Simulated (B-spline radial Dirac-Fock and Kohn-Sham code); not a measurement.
Th: scattering cross sections and density moments

System: neutral thorium, configuration [Rn] 6d3 7s1 (an excited configuration).

The computed values come from a radial B-spline solver: Dirac-Fock densities.

* Sum of ⟨r⟩: 58.84 bohr
* Sum of ⟨r²⟩: 110.1 bohr²
* Sum of ⟨1/r⟩: 756.03 per bohr
* Langevin diamagnetic susceptibility: -87.2 × 10⁻⁶ cm³/mol
* Lamb shielding (α²/3)Σ⟨1/r⟩: 13420 ppm

Coherent scattering is the Thomson cross section weighted by f₀², without anomalous dispersion; incoherent scattering is Klein-Nishina weighted by S. The Lamb formula is the non-relativistic shielding expression. Electron correlation is left out.

| hν (keV) | coherent (b) | incoherent (b) | incoherent per electron (b) |
| --- | --- | --- | --- |
| 1 | 5121 | 1.712 | 0.0190 |
| 2 | 4618 | 4.072 | 0.0452 |
| 10 | 2072 | 17.21 | 0.191 |
| 17.4793 | 1183 | 24.11 | 0.268 |
| 20 | 1007 | 25.74 | 0.286 |
| 30 | 592.8 | 30.46 | 0.338 |
| 50 | 286.7 | 35.19 | 0.391 |
| 100 | 93.81 | 36.97 | 0.411 |
